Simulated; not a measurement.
Results of a calculation; reference values are marked as such.
Dispersion coefficients C6 (hartree bohr^6) between ground-configuration atoms and ions, from the Casimir-Polder integral (3/pi) of alpha_A(iw) alpha_B(iw). Level of theory: scalar-relativistic Kohn-Sham, PBE, spin-polarised, spherical densities, finite nucleus; open shells are filled with parallel spins first (spin-orbit coupling, left out, can overturn this in heavy ions); Fermi nuclear charge, rms radius of each element as measured or else 0.836 A^(1/3) + 0.57 fm (a radial shooting solver on a logarithmic mesh with Libxc functionals). Response by self-consistent Sternheimer equations with the Hartree and adiabatic LDA kernel, the relativistic mass of each level held fixed and spin-orbit coupling left out. For heavy and open-shell atoms this level of theory can miss by tens of per cent.

\begin{tabular}{lrrrrrrrr}
C6 & Sm & Cf+ & Lr+ & W+ & Lr & Sn & Bh+ & Hf \\ \hline
Sm & 3008 &  &  &  &  &  &  &  \\
Cf+ & 1118 & 468.1 &  &  &  &  &  &  \\
Lr+ & 1121 & 479.1 & 493.6 &  &  &  &  &  \\
W+ & 830.1 & 364.0 & 376.4 & 288.8 &  &  &  &  \\
Lr & 2719 & 1036 & 1044 & 778.1 & 2471 &  &  &  \\
Sn & 1345 & 556.8 & 571.8 & 433.4 & 1244 & 668.8 &  &  \\
Bh+ & 849.7 & 388.6 & 404.0 & 312.7 & 804.5 & 460.2 & 343.1 &  \\
Hf & 1910 & 759.4 & 773.4 & 581.1 & 1752 & 913.4 & 608.9 & 1266 \\
\end{tabular}

Static polarisabilities (bohr^3): Sm ([Xe] 4f6 6s2) 185.5, Cf+ ([Rn] 5f10 7s1) 52.20, Lr+ ([Rn] 5f14 7s2) 48.05, W+ ([Xe] 4f14 5d4 6s1) 33.88, Lr ([Rn] 5f14 7s2 7p1) 158.4, Sn ([Kr] 4d10 5s2 5p2) 61.66, Bh+ ([Rn] 5f14 6d4 7s2) 31.72, Hf ([Xe] 4f14 5d2 6s2) 99.03. The combination rule 2 Ca Cb / ((alpha_b/alpha_a) Ca + (alpha_a/alpha_b) Cb) gives 400.5 for Bh+-Lr+, against 404.0 from the integral.

Cost: 8 timed runs behind this needed 1.4 to 2.8 s of wall time each (median 2.2 s), on one thread (processor not recorded).
